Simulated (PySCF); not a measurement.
PySCF input (M06-2X/def2-TZVPD):

```python
from pyscf import gto, scf, dft

mol = gto.M(
    atom='''
    Ga   -0.00080611   -0.28750897    0.00089471
    O    -0.00546492   -1.94912209    0.00606552
    O     0.68809235    1.52959427   -0.03631499
    O    -0.67950373    1.53362507    0.02678248
    ''',
    basis='def2-tzvpd',
    charge=0,
    spin=1,
    verbose=4,
)

mf = dft.UKS(mol, xc='m062x').density_fit(auxbasis='def2-universal-jkfit')
mf.grids.level = 4
mf.conv_tol = 1e-9
mf.max_cycle = 100
mf.max_memory = 1500
mf.kernel()
if not mf.converged:
    mf = mf.newton()
    mf.kernel(mf.make_rdm1())
for _ in range(2):
    mo, _, stable, _ = mf.stability(return_status=True)
    if stable:
        break
    mf.kernel(mf.make_rdm1(mo, mf.mo_occ))
mf.analyze()
```

Output:

```
PySCF version 2.14.0

[INPUT] verbose = 4
[INPUT] num. atoms = 4
[INPUT] num. electrons = 55
[INPUT] charge = 0
[INPUT] spin (= nelec alpha-beta = 2S) = 1
[INPUT] symmetry False subgroup None
[INPUT] Mole.unit = angstrom
[INPUT] Symbol           X                Y                Z      unit          X                Y                Z       unit  Magmom
[INPUT]  1 Ga    -0.000806110000  -0.287508970000   0.000894710000 AA   -0.001523327126  -0.543313211656   0.001690756861 Bohr   0.0
[INPUT]  2 O     -0.005464920000  -1.949122090000   0.006065520000 AA   -0.010327202093  -3.683306933440   0.011462171603 Bohr   0.0
[INPUT]  3 O      0.688092350000   1.529594270000  -0.036314990000 AA    1.300306089908   2.890514252004  -0.068625385316 Bohr   0.0
[INPUT]  4 O     -0.679503730000   1.533625070000   0.026782480000 AA   -1.284075950320   2.898131360067   0.050611552137 Bohr   0.0

nuclear repulsion = 257.851817023437
number of shells = 60
number of NR pGTOs = 271
number of NR cGTOs = 174
basis = def2-tzvpd
ecp = {}

******** <class 'pyscf.df.df_jk.DFUKS'> ********
method = DFUKS
initial guess = minao
damping factor = 0
level_shift factor = 0
DIIS = <class 'pyscf.scf.diis.CDIIS'>
diis_start_cycle = 1
diis_space = 8
diis_damp = 0
SCF conv_tol = 1e-09
SCF conv_tol_grad = None
SCF max_cycles = 100
direct_scf = False
number electrons alpha = 28  beta = 27
XC library pyscf.dft.libxc version 7.1.2
    S. Lehtola, C. Steigemann, M. J. T. Oliveira, and M. A. L. Marques,  SoftwareX 7, 1–5 (2018)
XC functionals = m062x
    Y. Zhao and D. G. Truhlar,  Theor. Chem. Acc. 120, 215 (2008)
    Y. Zhao and D. G. Truhlar,  Theor. Chem. Acc. 120, 215 (2008)
radial grids:
    Treutler-Ahlrichs [JCP 102, 346 (1995); DOI:10.1063/1.469408] (M4) radial grids

becke partition: Becke, JCP 88, 2547 (1988); DOI:10.1063/1.454033
pruning grids: <function nwchem_prune>
grids dens level: 4
symmetrized grids: False
atomic radii adjust function: <function treutler_atomic_radii_adjust>
small_rho_cutoff = 0
Set gradient conv threshold to 3.16228e-05
tot grids = 115160
******** <class 'pyscf.df.df.DF'> ********
auxbasis = def2-universal-jkfit
init E= -2150.04404808713
  alpha nocc = 28  HOMO = -0.306590605756884  LUMO = -0.126217366659425
  beta  nocc = 27  HOMO = -0.3321166062935  LUMO = -0.306590605756885

WARN: HOMO -0.306590605756884 >= LUMO -0.306590605756885

[...]
  beta  nocc = 27  HOMO = -0.353214441066681  LUMO = -0.142912547185226
  HOMO = -0.353214441067  LUMO = -0.142912547185  gap/eV = 5.72261
Extra cycle  E= -2150.37637372133  delta_E= -2.09e-11  |g|= 6.15e-06  |ddm|= 8.14e-06
converged SCF energy = -2150.37637372133  <S^2> = 0.75944128  2S+1 = 2.0094191
uhf_internal: lowest eigs of H = [0.05342838 0.18035528 0.18820745]
<class 'pyscf.df.df_jk.DFUKS'> wavefunction is stable in the internal stability analysis
**** SCF Summaries ****
Total Energy =                       -2150.376373721333493
Nuclear Repulsion Energy =             257.851817023437036
One-electron Energy =                -3507.624389057058579
Two-electron Energy =                 1099.396198312288334
Two-electron Coulomb Energy =         1200.076263520274097
DFT Exchange-Correlation Energy =     -100.680065207985763
HOMO-LUMO gap [eV] =                     5.722606015145340
**** MO energy ****
                             alpha | beta                alpha | beta
MO #1   energy= -374.814956081485  | -374.815000463372  occ= 1 | 1
MO #2   energy= -46.6891114700641  | -46.6891519303109  occ= 1 | 1
MO #3   energy= -41.4450097128635  | -41.445038801356   occ= 1 | 1
MO #4   energy= -41.4436774065993  | -41.4437032375751  occ= 1 | 1
MO #5   energy= -41.4402297028109  | -41.4403755188736  occ= 1 | 1
MO #6   energy= -19.7890887325517  | -19.7774717263508  occ= 1 | 1
MO #7   energy= -19.7889019543625  | -19.7771744978612  occ= 1 | 1
MO #8   energy= -19.6035076288695  | -19.6038984471211  occ= 1 | 1
MO #9   energy= -5.82128936259726  | -5.82136168587635  occ= 1 | 1
MO #10  energy= -4.09755627156067  | -4.09759094701278  occ= 1 | 1
MO #11  energy= -4.09455240517929  | -4.09459579149156  occ= 1 | 1
MO #12  energy= -4.08784573326984  | -4.08807650150191  occ= 1 | 1
MO #13  energy= -1.36865874148878  | -1.33130249191316  occ= 1 | 1
MO #14  energy= -1.09134636882957  | -1.09112431814552  occ= 1 | 1
MO #15  energy= -1.07356866115091  | -1.06730916873345  occ= 1 | 1
MO #16  energy= -1.06306480923105  | -1.0629378609728   occ= 1 | 1
MO #17  energy= -1.0628982897303   | -1.06270841416901  occ= 1 | 1
MO #18  energy= -1.05942341671432  | -1.05963979113185  occ= 1 | 1
MO #19  energy= -1.00053897336639  | -0.96226043757086  occ= 1 | 1
MO #20  energy= -0.961243893584505 | -0.953592806304677 occ= 1 | 1
MO #21  energy= -0.65900073371534  | -0.641203558338873 occ= 1 | 1
MO #22  energy= -0.643458326383492 | -0.589840903667671 occ= 1 | 1
MO #23  energy= -0.616603830709549 | -0.529802070096615 occ= 1 | 1
MO #24  energy= -0.45230092907892  | -0.419019665722321 occ= 1 | 1
MO #25  energy= -0.440606764718301 | -0.414530130492439 occ= 1 | 1
MO #26  energy= -0.413567550697045 | -0.358090156500556 occ= 1 | 1
MO #27  energy= -0.357063923489676 | -0.353214441066681 occ= 1 | 1
MO #28  energy= -0.354088428566583 | -0.142912547185226 occ= 1 | 0
MO #29  energy= -0.072684498546451 | -0.071223837351134 occ= 0 | 0
MO #30  energy= -0.0178721669398881 | -0.0134382742079565 occ= 0 | 0
MO #31  energy= -0.00667262841674198 | -0.00447616809020011 occ= 0 | 0
MO #32  energy= 0.0267636002804326 | 0.0266139196784861 occ= 0 | 0
MO #33  energy= 0.0457775947965903 | 0.0456236954108576 occ= 0 | 0
MO #34  energy= 0.062028002116213  | 0.0639892982746132 occ= 0 | 0
MO #35  energy= 0.0668814296727933 | 0.067538372873304  occ= 0 | 0
MO #36  energy= 0.07021063259109   | 0.0727494629488046 occ= 0 | 0
MO #37  energy= 0.0723381704157428 | 0.0727526272875437 occ= 0 | 0
MO #38  energy= 0.0789033042007773 | 0.0784061726791755 occ= 0 | 0
MO #39  energy= 0.091015959072702  | 0.0934486381432303 occ= 0 | 0
MO #40  energy= 0.102590927071342  | 0.107595911549257  occ= 0 | 0
MO #41  energy= 0.107776584703095  | 0.115933478303544  occ= 0 | 0
MO #42  energy= 0.132586555163348  | 0.132135186842599  occ= 0 | 0
MO #43  energy= 0.138882938009158  | 0.13991256259292   occ= 0 | 0
MO #44  energy= 0.143997842297357  | 0.145084079276709  occ= 0 | 0
MO #45  energy= 0.170855941015063  | 0.1705317626715    occ= 0 | 0
MO #46  energy= 0.188159353231498  | 0.187757339312865  occ= 0 | 0
MO #47  energy= 0.19410351483064   | 0.193876914849061  occ= 0 | 0
MO #48  energy= 0.19596479456488   | 0.195791949117761  occ= 0 | 0
MO #49  energy= 0.23869551746693   | 0.241316508655433  occ= 0 | 0
MO #50  energy= 0.271974231474819  | 0.271270118777711  occ= 0 | 0
MO #51  energy= 0.277223553382077  | 0.279956680567741  occ= 0 | 0
MO #52  energy= 0.28521425587572   | 0.287522185521824  occ= 0 | 0
MO #53  energy= 0.29565217031628   | 0.297319512598355  occ= 0 | 0
MO #54  energy= 0.29667962155942   | 0.297480364657261  occ= 0 | 0
MO #55  energy= 0.338872652891174  | 0.339126020773864  occ= 0 | 0
MO #56  energy= 0.360883166904269  | 0.360005874147481  occ= 0 | 0
MO #57  energy= 0.365120491494294  | 0.36801192562612   occ= 0 | 0
MO #58  energy= 0.427327994659796  | 0.426312569574183  occ= 0 | 0
MO #59  energy= 0.428696554256207  | 0.430527230499173  occ= 0 | 0
MO #60  energy= 0.433639964796703  | 0.431973544496041  occ= 0 | 0
MO #61  energy= 0.443537408757463  | 0.444211157899347  occ= 0 | 0
MO #62  energy= 0.458026213341913  | 0.457893385944422  occ= 0 | 0
MO #63  energy= 0.468482731648546  | 0.469065797685396  occ= 0 | 0
MO #64  energy= 0.485543638464481  | 0.484253417755683  occ= 0 | 0
MO #65  energy= 0.500404101342325  | 0.501158638666365  occ= 0 | 0
MO #66  energy= 0.507503491435339  | 0.50642703708467   occ= 0 | 0
MO #67  energy= 0.53154410561258   | 0.534156193133954  occ= 0 | 0
MO #68  energy= 0.554795349425246  | 0.553623609713478  occ= 0 | 0
MO #69  energy= 0.575290431810972  | 0.578110896978258  occ= 0 | 0
MO #70  energy= 0.591751085592725  | 0.591703147860943  occ= 0 | 0
MO #71  energy= 0.598609171975113  | 0.599992544392428  occ= 0 | 0
MO #72  energy= 0.622877479851959  | 0.620591590019981  occ= 0 | 0
MO #73  energy= 0.630353156347266  | 0.631466169852181  occ= 0 | 0
MO #74  energy= 0.670282737631572  | 0.672282212726526  occ= 0 | 0
MO #75  energy= 0.706835332961491  | 0.712067767548368  occ= 0 | 0
MO #76  energy= 0.73641440337134   | 0.73775245178345   occ= 0 | 0
MO #77  energy= 0.792947807440401  | 0.796464473922391  occ= 0 | 0
MO #78  energy= 0.803325866249543  | 0.806040804901963  occ= 0 | 0
MO #79  energy= 0.825574856387756  | 0.834086481695371  occ= 0 | 0
MO #80  energy= 0.860216197219995  | 0.859958117371778  occ= 0 | 0
MO #81  energy= 0.891254413342225  | 0.896327477092501  occ= 0 | 0
MO #82  energy= 0.89217214584818   | 0.896801899164416  occ= 0 | 0
MO #83  energy= 0.915356804450426  | 0.915289820220372  occ= 0 | 0
MO #84  energy= 0.917595733962198  | 0.916468772507828  occ= 0 | 0
MO #85  energy= 0.924413687695924  | 0.924457661658126  occ= 0 | 0
MO #86  energy= 0.947562817236575  | 0.945890893905685  occ= 0 | 0
MO #87  energy= 0.967607013567151  | 0.968409255505552  occ= 0 | 0
MO #88  energy= 1.01482521064108   | 1.01516944597022   occ= 0 | 0
MO #89  energy= 1.03551272375362   | 1.03767921770839   occ= 0 | 0
MO #90  energy= 1.06040116273346   | 1.06052449336705   occ= 0 | 0
MO #91  energy= 1.08240735253216   | 1.08180864513291   occ= 0 | 0
MO #92  energy= 1.11669858685439   | 1.11777952552939   occ= 0 | 0
MO #93  energy= 1.12355778624913   | 1.12601478191924   occ= 0 | 0
MO #94  energy= 1.1322173159997    | 1.13296860933702   occ= 0 | 0
MO #95  energy= 1.14669149590694   | 1.14601585333663   occ= 0 | 0
MO #96  energy= 1.19235013247853   | 1.19317591411782   occ= 0 | 0
MO #97  energy= 1.23751345320606   | 1.23970581886809   occ= 0 | 0
MO #98  energy= 1.30047599027989   | 1.30421399477891   occ= 0 | 0
MO #99  energy= 1.45547205134715   | 1.46672968720499   occ= 0 | 0
MO #100 energy= 1.46518646463467   | 1.47760523236766   occ= 0 | 0
MO #101 energy= 1.77510662416849   | 1.7802241878461    occ= 0 | 0
MO #102 energy= 1.80848490554221   | 1.82053342250058   occ= 0 | 0
MO #103 energy= 1.83624274320791   | 1.8468194457275    occ= 0 | 0
MO #104 energy= 1.85158098006319   | 1.85330168419187   occ= 0 | 0
[...]
```

It need not be the lowest isomer of its formula.
